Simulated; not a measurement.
Nudged elastic band run: ClF2GeH3

Input file:

```yaml
crystal:
  periodic: [false, false, false]
  atoms:
    - { symbol: Ge, position_ang: [0.488286, 0.052064, 0.002492] }
    - { symbol: Cl, position_ang: [0.78002, -0.05555, 2.098025] }
    - { symbol: F, position_ang: [2.012397, -0.047602, -0.745716] }
    - { symbol: H, position_ang: [-0.245248, 1.286527, -0.451683] }
    - { symbol: F, position_ang: [-0.33604, -1.350736, -0.491785] }
    - { symbol: H, position_ang: [-3.053414, -0.170996, 1.018757] }
    - { symbol: H, position_ang: [-2.835801, 0.180193, 1.64151] }
basis:
  gaussian: { orbitals: def2-SVP }
hamiltonian:
  xc: hf
neb:
  order_check: false
  images: 7
  f_tol: 0.05
  max_iterations: 60
  final_atoms:
    - { symbol: Ge, position_ang: [-0.63648549, -0.14115531, -0.50885092] }
    - { symbol: Cl, position_ang: [-0.62057099, 0.96367911, 3.03535984] }
    - { symbol: F, position_ang: [0.46764275, -0.84483118, 0.61189848] }
    - { symbol: H, position_ang: [-0.27657427, 1.31947981, -0.67080091] }
    - { symbol: F, position_ang: [-0.28678004, -0.94235388, -1.98144121] }
    - { symbol: H, position_ang: [-2.03974225, -0.52001219, -0.08860691] }
    - { symbol: H, position_ang: [0.20271028, 0.05909363, 2.67404162] }
  initial_path:
    images:
      - { positions_ang: [[0.488286, 0.052064, 0.002492], [0.78002, -0.05555, 2.098025], [2.012397, -0.047602, -0.745716], [-0.245248, 1.286527, -0.451683], [-0.33604, -1.350736, -0.491785], [-3.053414, -0.170996, 1.018757], [-2.835801, 0.180193, 1.64151]] }
      - { positions_ang: [[0.36778516, 0.03824188, 0.00349857], [0.5773958, -0.04018403, 2.21757853], [1.9088755, -0.03845114, -0.69182228], [-0.36182895, 1.28049258, -0.46988908], [-0.44753126, -1.35635356, -0.50867548], [-2.72942771, -0.12693188, 0.90522307], [-2.50506856, 0.13708616, 1.61568667]] }
      - { positions_ang: [[0.24728433, 0.02441976, 0.00450514], [0.3747716, -0.02481806, 2.33713207], [1.805354, -0.02930028, -0.63792856], [-0.4784099, 1.27445815, -0.48809516], [-0.55902251, -1.36197111, -0.52556596], [-2.40544141, -0.08286777, 0.79168914], [-2.17433611, 0.09397931, 1.58986334]] }
      - { positions_ang: [[0.12678349, 0.01059763, 0.00551171], [0.1721474, -0.00945209, 2.4566856], [1.7018325, -0.02014942, -0.58403484], [-0.59499084, 1.26842373, -0.50630125], [-0.67051377, -1.36758867, -0.54245645], [-2.08145512, -0.03880365, 0.67815521], [-1.84360367, 0.05087247, 1.56404001]] }
      - { positions_ang: [[0.00628266, -0.00322449, 0.00651828], [-0.03047679, 0.00591388, 2.57623913], [1.598311, -0.01099856, -0.53014112], [-0.71157179, 1.2623893, -0.52450733], [-0.78200502, -1.37320622, -0.55934693], [-1.75746882, 0.00526047, 0.56462129], [-1.51287123, 0.00776562, 1.53821668]] }
      - { positions_ang: [[-0.15440938, -0.03770719, -0.12232402], [-0.17800034, 0.24535519, 2.69101931], [1.31564394, -0.21945672, -0.24463122], [-0.60282241, 1.27666193, -0.56108072], [-0.65819878, -1.26549314, -0.9148705], [-1.82803718, -0.1260577, 0.40131424], [-1.08397585, 0.02059762, 1.82217292]] }
      - { positions_ang: [[-0.31510141, -0.0721899, -0.25116632], [-0.32552389, 0.48479649, 2.80579949], [1.03297688, -0.42791487, 0.04087868], [-0.49407303, 1.29093456, -0.59765412], [-0.53439253, -1.15778005, -1.27039407], [-1.89860554, -0.25737586, 0.23800719], [-0.65508047, 0.03342963, 2.10612915]] }
      - { positions_ang: [[-0.47579345, -0.1066726, -0.38000862], [-0.47304744, 0.7242378, 2.92057967], [0.75030981, -0.63637302, 0.32638858], [-0.38532365, 1.30520719, -0.63422751], [-0.41058629, -1.05006697, -1.62591764], [-1.96917389, -0.38869402, 0.07470014], [-0.2261851, 0.04626163, 2.39008539]] }
      - { positions_ang: [[-0.63648549, -0.14115531, -0.50885092], [-0.62057099, 0.96367911, 3.03535984], [0.46764275, -0.84483118, 0.61189848], [-0.27657427, 1.31947981, -0.67080091], [-0.28678004, -0.94235388, -1.98144121], [-2.03974225, -0.52001219, -0.08860691], [0.20271028, 0.05909363, 2.67404162]] }
```

Launched with:

```bash
$ dft run input.yaml --threads 1 --pin off --max-ram 2048MiB --backend cpu --events-out ev --progress --plain --runs-dir out
```

Output, in part (warnings, iteration lines, the closing report on the highest movable image, with atoms numbered from 0):

```
NEB end point (image 0): max|allowed force component| = 1.502e-2 eV/Å (the criterion of neb.relax_end_points is 1.000e-2)
NEB end point (image 8): max|allowed force component| = 3.581e-3 eV/Å (the criterion of neb.relax_end_points is 1.000e-2)
NEB iter   1: max|band force component| = 3.391e1 eV/Å  barrier→ = 11.2491 eV  barrier← = 11.0338 eV  Δτ_max = 0.2000 Å  (304 SCF iters)
NEB iter   2: max|band force component| = 6.722e0 eV/Å  barrier→ = 2.7444 eV  barrier← = 2.5291 eV  Δτ_max = 0.2000 Å  (239 SCF iters)
NEB iter   3: max|band force component| = 3.451e0 eV/Å  barrier→ = 2.5203 eV  barrier← = 2.3051 eV  Δτ_max = 0.1989 Å  (230 SCF iters)
NEB iter   4: max|band force component| = 1.246e0 eV/Å  barrier→ = 3.2394 eV  barrier← = 3.0241 eV  Δτ_max = 0.2000 Å  (240 SCF iters)
NEB iter   5: max|band force component| = 2.004e0 eV/Å  barrier→ = 2.8976 eV  barrier← = 2.6824 eV  Δτ_max = 0.0999 Å  (239 SCF iters)
NEB iter   6: max|band force component| = 1.422e0 eV/Å  barrier→ = 2.4636 eV  barrier← = 2.2484 eV  Δτ_max = 0.1997 Å  (233 SCF iters)
NEB iter   7: max|band force component| = 3.917e0 eV/Å  barrier→ = 2.3380 eV  barrier← = 2.1228 eV  Δτ_max = 0.1016 Å  (230 SCF iters)
NEB iter   8: max|band force component| = 9.965e-1 eV/Å  barrier→ = 2.2564 eV  barrier← = 2.0411 eV  Δτ_max = 0.1597 Å  (232 SCF iters)
NEB iter   9: max|band force component| = 5.696e-1 eV/Å  barrier→ = 2.1327 eV  barrier← = 1.9175 eV  Δτ_max = 0.2000 Å  (233 SCF iters)
NEB iter  10: max|band force component| = 1.318e0 eV/Å  barrier→ = 1.9270 eV  barrier← = 1.7117 eV  CI = image 4  Δτ_max = 0.1988 Å  (232 SCF iters)
NEB iter  11: max|band force component| = 1.870e0 eV/Å  barrier→ = 2.4652 eV  barrier← = 2.2499 eV  CI = image 4  Δτ_max = 0.1966 Å  (231 SCF iters)
NEB iter  12: max|band force component| = 1.518e0 eV/Å  barrier→ = 2.8021 eV  barrier← = 2.5869 eV  CI = image 4  Δτ_max = 0.1996 Å  (231 SCF iters)
NEB iter  13: max|band force component| = 9.460e-1 eV/Å  barrier→ = 2.8900 eV  barrier← = 2.6747 eV  CI = image 4  Δτ_max = 0.2000 Å  (231 SCF iters)
NEB iter  14: max|band force component| = 1.723e0 eV/Å  barrier→ = 2.9811 eV  barrier← = 2.7658 eV  CI = image 4  Δτ_max = 0.0988 Å  (232 SCF iters)
NEB iter  15: max|band force component| = 1.440e0 eV/Å  barrier→ = 2.8872 eV  barrier← = 2.6719 eV  CI = image 4  Δτ_max = 0.0995 Å  (239 SCF iters)
NEB iter  16: max|band force component| = 4.181e-1 eV/Å  barrier→ = 2.8634 eV  barrier← = 2.6482 eV  CI = image 4  Δτ_max = 0.0633 Å  (236 SCF iters)
NEB iter  17: max|band force component| = 2.083e-1 eV/Å  barrier→ = 2.8429 eV  barrier← = 2.6277 eV  CI = image 4  Δτ_max = 0.0986 Å  (241 SCF iters)
NEB iter  18: max|band force component| = 1.805e-1 eV/Å  barrier→ = 2.8321 eV  barrier← = 2.6169 eV  CI = image 4  Δτ_max = 0.0748 Å  (239 SCF iters)
NEB iter  19: max|band force component| = 1.812e-1 eV/Å  barrier→ = 2.8237 eV  barrier← = 2.6085 eV  CI = image 4  Δτ_max = 0.0377 Å  (230 SCF iters)
NEB iter  20: max|band force component| = 1.739e-1 eV/Å  barrier→ = 2.8165 eV  barrier← = 2.6012 eV  CI = image 4  Δτ_max = 0.0375 Å  (231 SCF iters)
NEB iter  21: max|band force component| = 1.481e-1 eV/Å  barrier→ = 2.8118 eV  barrier← = 2.5965 eV  CI = image 4  Δτ_max = 0.0375 Å  (234 SCF iters)
NEB iter  22: max|band force component| = 1.146e-1 eV/Å  barrier→ = 2.8093 eV  barrier← = 2.5940 eV  CI = image 4  Δτ_max = 0.0376 Å  (232 SCF iters)
NEB iter  23: max|band force component| = 7.989e-2 eV/Å  barrier→ = 2.8077 eV  barrier← = 2.5925 eV  CI = image 4  Δτ_max = 0.0375 Å  (235 SCF iters)
NEB iter  24: max|band force component| = 7.017e-2 eV/Å  barrier→ = 2.8075 eV  barrier← = 2.5922 eV  CI = image 4  Δτ_max = 0.0376 Å  (233 SCF iters)
NEB iter  25: max|band force component| = 5.835e-2 eV/Å  barrier→ = 2.8073 eV  barrier← = 2.5920 eV  CI = image 4  Δτ_max = 0.0376 Å  (225 SCF iters)
NEB iter  26: max|band force component| = 6.659e-2 eV/Å  barrier→ = 2.8072 eV  barrier← = 2.5920 eV  CI = image 4  Δτ_max = 0.0188 Å  (206 SCF iters)
NEB iter  27: max|band force component| = 4.914e-2 eV/Å  barrier→ = 2.8072 eV  barrier← = 2.5920 eV  CI = image 4  Δτ_max = 0.0000 Å  (443 SCF iters)
Total energy: -74420.38789827 eV, -2734.8988113107 hartree
Atom 0 at    -0.295253     0.067673    -0.059795 Å, force    -0.003130    -0.005310     0.002929 eV/Å
Atom 1 at    -0.130497     0.930262     2.339507 Å, force     0.001291     0.000708     0.000427 eV/Å
Atom 2 at     1.234930    -0.634084     0.087668 Å, force     0.001523     0.002319    -0.001834 eV/Å
Atom 3 at    -0.519255     1.473147    -0.526238 Å, force     0.001484     0.001944     0.000547 eV/Å
Atom 4 at    -0.950158    -0.914197    -1.311583 Å, force     0.000458    -0.000587     0.001933 eV/Å
Atom 5 at    -1.435312    -0.774397     0.934407 Å, force     0.000173     0.002105    -0.000297 eV/Å
Atom 6 at    -1.094254    -0.254504     1.607634 Å, force    -0.001801    -0.001180    -0.003706 eV/Å
Dipole moment:    -0.434940     0.156923    -0.196177 e Å
```

It converged. Neighbouring images differ by up to 2.1 eV, so the band resolves the path poorly. A vibrational analysis at the climbing image gives one clearly imaginary mode, 1281i cm⁻¹: a first-order saddle point. The orbitals stay closed-shell, which can raise the energy where a bond breaks towards radicals; this wasn't checked here.

Final band (atoms are numbered from 1 in the order of the input):

```
image  path coordinate (Å)  energy (eV)  Ge1–Cl2 (Å)  H6–H7 (Å)  Ge1–H6 (Å)
    0                 0.00         0.00         2.12       0.75        3.69
    1                 1.25         0.00         2.12       0.75        3.79
    2                 2.51         0.06         2.12       0.74        3.49
    3                 3.75         0.80         2.16       0.74        2.60
    4                 5.00         2.81         2.55       0.92        1.73
    5                 5.92         0.75         3.11       1.71        1.52
    6                 6.84         0.36         3.52       2.60        1.52
    7                 7.76         0.28         3.61       3.26        1.51
    8                 8.68         0.22         3.71       3.61        1.51
```

Time of the run: 4.9 min on 1 thread of Arm Neoverse V2 (shared host), peak memory 0.19 GiB.
